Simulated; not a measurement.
Coupled-cluster diagnostics for cis-Pd(acnac)2 (C10H16N2O2Pd).

Geometry of the singlet (PBE-D4/def2-SVP):

```csv
atom,x (Å),y (Å),z (Å)
C1,1.850,0.251,-2.334
C2,2.914,1.034,-3.072
C3,1.400,-0.976,-2.861
C4,0.414,-1.813,-2.282
C5,0.047,-3.103,-2.986
C6,-0.227,2.010,2.200
C7,0.211,3.323,2.813
C8,-1.209,1.234,2.848
C9,-1.717,-0.007,2.391
C10,-2.781,-0.706,3.212
N11,-0.215,-1.536,-1.146
N12,-1.318,-0.601,1.274
O13,1.446,0.811,-1.250
O14,0.369,1.722,1.099
Pd15,0.040,0.055,-0.003
H16,3.247,0.532,-3.998
H17,2.524,2.042,-3.320
H18,3.787,1.188,-2.405
H19,1.850,-1.314,-3.803
H20,0.620,-3.236,-3.922
H21,-1.034,-3.117,-3.239
H22,0.246,-3.977,-2.332
H23,-0.900,-2.246,-0.864
H24,-0.300,3.538,3.769
H25,1.307,3.305,2.979
H26,0.012,4.148,2.098
H27,-1.619,1.625,3.788
H28,-3.015,-0.151,4.138
H29,-2.450,-1.727,3.496
H30,-3.719,-0.812,2.627
H31,-1.785,-1.496,1.086
```

In the def2 sets Pd takes a core potential; there is no spin–orbit coupling. Correlated methods freeze 14 core orbitals; core or outer-core shells of Pd are correlated, in sets that lack core-valence functions. Another isomer (singlet) lies 0.13 eV lower at PBE0-D4/def2-TZVP; other spin states weren't run for this one.

Task: Estimate the CCSD(T) correlation energy, the shares of MP2 and (T), T1 and the reference's ⟨S²⟩ for: charge 0, singlet, own geometry in def2-SVP; and the rough time on 2 threads of AMD EPYC 7R13 on a shared host and a share (18 GiB) of an NVIDIA H100 80GB HBM3.

Result: 
| state | basis | correlation (eV) | MP2 share (%) | (T) share (%) | T1 | ⟨S²⟩ (pure) | wall time |
| --- | --- | --- | --- | --- | --- | --- | --- |
| charge 0, singlet, own geometry | def2-SVP | -71.571 | 92.7 | 3.9 | 0.022 | 0.00 (0.00) | 27 s |
Customary marks for T1 are 0.02 (closed shells), 0.045 (open shells) and about 0.05 (3d metals). T1 exceeds 0.02 in 1 of 1 rows and 0.045 in 0; the higher it lies, the less the single-reference result can be trusted.
